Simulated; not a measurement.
One change: `C/C=C/C#N` becomes `C/C=C/Br`.

PBE0-D4/def2-TZVP geometries, multiplicity 1.

Scalar relativity is left out up to krypton.

```csv
property,`C/C=C/C#N`
LUMO energy (PBE/def2-TZVPP) / eV,-2.30
LUMO energy (B3LYP/def2-TZVPP) / eV,-1.56
LUMO energy (PBE0/def2-TZVPP) / eV,-1.34
HOMO energy (PBE0/def2-TZVPP) / eV,-7.96
size of the dipole moment (B3LYP/def2-TZVPP) / D,4.80
HOMO–LUMO gap (B3LYP/def2-TZVPP) / eV,6.18
```

Problem. Give the same properties after the change, and the shifts. (An estimate is asked.)

Solution. The program gave:
```
                                        property  `C/C=C/Br`  shift
               LUMO energy (PBE/def2-TZVPP) / eV       -1.03   1.27
             LUMO energy (B3LYP/def2-TZVPP) / eV       -0.26   1.30
              LUMO energy (PBE0/def2-TZVPP) / eV       -0.03   1.31
              HOMO energy (PBE0/def2-TZVPP) / eV       -7.04   0.92
size of the dipole moment (B3LYP/def2-TZVPP) / D        1.99  -2.81
           HOMO–LUMO gap (B3LYP/def2-TZVPP) / eV        6.56   0.38
```

With PBE0 the HOMO rises by 0.92 eV and the LUMO rises by 1.31 eV, so the gap widens by about 0.39 eV. PBE moves the HOMO by 0.93 eV and ωB97M-V by 0.90 eV. Dipoles are sizes alone; their direction can turn.

B3LYP here is the variant with VWN-RPA as its local correlation; programs differ in this.

Spin–orbit coupling is left out; it splits and shifts lone-pair levels of the heavy atoms by tenths of an eV.

Positive LUMOs are unbound, so they and the gaps depend on the basis.

Wall times of runs on species here (9 to 10 atoms): PBE0-D4/def2-TZVPP single point (2 runs), 1.9 to 2.7 s each on 2 to 4 threads; B97M-V/def2-TZVPP single point, 6 s on 4 threads; PBE0-D4/def2-TZVP relaxation (2 runs), 7 to 29 s each on 2 to 4 threads, plus one NVIDIA H100 GPU for one of the runs; PBE0-D4/def2-TZVP vibrational analysis, 69 s on 4 threads. They ran on AMD EPYC 7R13 or Intel Xeon Platinum 8488C. The hosts and some GPUs were shared, and the program was a development build.
